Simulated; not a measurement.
Calculated with an electronic-structure code (gas phase, PBE0-D4/def2-TZVP geometries, no zero-point term in ΔE). CCSD(T)/CBS adds triple-zeta CCSD(T) − MP2 to the extrapolated MP2 energy (def2 sets, frozen cores). DFT in def2-TZVPP. B3LYP here is the variant with VWN-RPA as its local correlation; programs differ in this. def2 core potentials past Kr. For Sn outer-core shells are correlated without core-valence functions, which leaves a few kJ/mol of doubt a bond. Each species was taken in one conformer, which may not be the lowest.

Reaction (substitution at a C–Sn bond): `B[CH2][SnH2][Cl]` + `B[NH][AlH2]` → `BC[N](B)[AlH2]` + `[Cl][SnH3]`

```tsv
level	ΔE (kJ/mol)	difference from CCSD(T)/CBS
r2SCAN-D4	100.2	-8.4
PBE0-D4	96.8	-11.8
B3LYP-D4	95.8	-12.8
ωB97X-V	92.3	-16.3
ωB97M-V	97.1	-11.5
B2PLYP	102.3	-6.3
r2SCAN	100.7	-7.9
PBE0	97.9	-10.7
B3LYP	97.9	-10.7
HF/def2-TZVPP	93.2	-15.4
SCS-MP2/def2-TZVPP	106.0	-2.6
CCSD/def2-TZVPP	101.7	-6.9
CCSD(T)/def2-TZVPP	103.4	-5.2
HF/def2-QZVPP	93.2	-15.4
MP2/CBS(def2)	117.6	9.0
CCSD/CBS(def2)	106.9	-1.7
CCSD(T)/CBS	108.6	0
```

Largest T1 diagnostic among the species: 0.012.

In def2-TZVPP, CCSD(T) changes the Hartree–Fock value by +10.2 kJ/mol (the triples alone add +1.7 kJ/mol) and MP2 changes it by +19.2 kJ/mol.

CCSD(T)/CBS has its own doubt, a few kJ/mol and more with outer-core shells, so smaller differences from it don't rank the levels.

Wall times of runs on species here (5 to 13 atoms): PBE0-D4/def2-TZVPP single point (4 runs), 1.1 to 3.4 s each; B97M-V/def2-TZVPP single point (3 runs), 2.7 to 11 s each; MP2/def2-QZVPP single point (4 runs), 4.4 to 25 s each; CCSD(T)/def2-TZVPP single point (4 runs), 5.5 s to 2.7 min each. They ran on 2 to 4 threads of Arm Neoverse V1 or Arm Neoverse V2 (where recorded). Some hosts were shared with other jobs. The program was a development build.
